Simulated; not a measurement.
Consider the ligand exchange at the Si–C bond: `N#C[SiH2]Cl` + `[NH2][AlH2]` → `[AlH2][NH][SiH2]Cl` + `C#N`.

Computed with an electronic-structure code on PBE0-D4/def2-TZVP structures; ΔE is electronic, products minus reactants. CCSD(T)/CBS is the MP2 limit (def2-TZVPP, def2-QZVPP) plus CCSD(T) − MP2 in def2-TZVPP, frozen cores. This one scheme is used for every species. Each species was taken in one conformer, which may not be the lowest.

```tsv
species	CCSD(T)/CBS(def2) energy (Eh)
`N#C[SiH2]Cl`	-842.84721
`[NH2][AlH2]`	-299.14566
`[AlH2][NH][SiH2]Cl`	-1048.68684
`C#N`	-93.32098
```

Q: Work out ΔE.

A: ΔE = (-1048.68684) + (-93.32098) − (-842.84721) − (-299.14566) = -0.01495 Eh = -39.3 kJ/mol.

Largest T1 diagnostic among the species: 0.014.

Leaving LDA and LC-ωPBE aside and taking each functional with its dispersion term where it has one, the values, not all of them listed here, spread over 9.3 kJ/mol, from BHLYP-D4 to PBE-D4. LDA lies −7.1 kJ/mol from PBE without D4. From PBE to PBE0 (25 % exact exchange), in def2-TZVPP and without D4, ΔE moves by −4.2 kJ/mol. The D4 term adds −5.6 kJ/mol with B3LYP and −3.1 kJ/mol with PBE0; it sums over pairs of atoms, weighted by their polarisabilities, and B3LYP, whose exchange is more repulsive, gets the larger term.

B3LYP here is the variant with VWN-RPA as its local correlation; programs differ in this.

Wall-clock times of runs on species here (3 to 9 atoms): PBE-D4/def2-TZVPP single point (4 runs), 0.35 to 3 s each; LC-wPBE/def2-TZVPP single point (2 runs), 2 to 3.3 s each; CCSD(T)/def2-TZVPP single point (4 runs), 0.6 to 82 s each; PBE0-D4/def2-TZVP vibrational analysis (4 runs), 3.6 s to 2.3 min each. They ran on 2 threads of Arm Neoverse V2 (where recorded). Some hosts were shared, so the times are rough. The program was a development build.
